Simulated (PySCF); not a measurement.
Isomers of C6H13FO2, one GFN2-xTB conformer each. Single-point energies are computed at PBE0/pcSseg-1 (PySCF, gas phase, no added dispersion term), electronic only.

Question: Rank them by PBE0/pcSseg-1 energy, lowest first (kJ/mol).
A. `[CH3:1][C@@H:2]([OH:3])[CH2:4][C@H:5]([CH3:6])[O:7][CH2:8][F:9]` with C1–C2–O3–H 59°, C1–C2–C4–C5 178°, C2–C4–C5–C6 -81°, C4–C5–O7–C8 -160°, C5–O7–C8–F9 -79°
B. `[CH3:1][CH2:2][O:3][C@H:4]([F:5])[O:6][CH:7]([CH3:8])[CH3:9]` with C1–C2–O3–C4 71°, C2–O3–C4–F5 -83°, O3–C4–O6–C7 -175°, C4–O6–C7–C8 139°
C. `[CH3:1][O:2][C@@H:3]([CH3:4])[C@:5]([CH3:6])([F:7])[O:8][CH3:9]` with C1–O2–C3–C4 153°, O2–C3–C5–C6 -52°, C3–C5–O8–C9 179°
D. `[CH3:1][O:2][C:3]([CH3:4])([CH3:5])[CH2:6][O:7][CH2:8][F:9]` with C1–O2–C3–C4 -170°, O2–C3–C6–O7 -79°, C3–C6–O7–C8 -178°, C6–O7–C8–F9 68°

Answer: B (0.0), A (17.3), C (43.6), D (64.2).

GFN2-xTB itself gives, in the same order: 0.0, 22.1, 30.1, 43.3. Both levels put the same isomer lowest; measured from each level's own lowest isomer, the values differ by up to 20.9 kJ/mol (COC(C)(C)COCF: 43.3 against 64.2).

Q: Which frontier levels, dipoles and rotational constants go with these structures?

A: 
| SMILES | HOMO (eV, PBE0/pcSseg-1) | LUMO (eV) | dipole (D) | A, B, C (MHz) |
| --- | --- | --- | --- | --- |
| CCO[C@H](F)OC(C)C | -8.08 | 1.45 | 2.33 | 3771, 795.7, 700.8 |
| C[C@@H](O)C[C@H](C)OCF | -7.96 | 1.19 | 2.15 | 3674, 677.3, 657.3 |
| CO[C@@H](C)[C@](C)(F)OC | -7.28 | 1.53 | 1.57 | 2019, 1399, 1036 |
| COC(C)(C)COCF | -7.20 | 1.48 | 0.81 | 2485, 944.7, 819.8 |

Time and hardware: 4 timed runs behind this (PBE0/pcSseg-1 NMR shielding; inputs of 22 atoms) took 39 s to 2 min of wall time each, on one thread of Arm Neoverse N1 or Arm Neoverse V2 (where recorded). Some hosts were shared, so the times are rough.
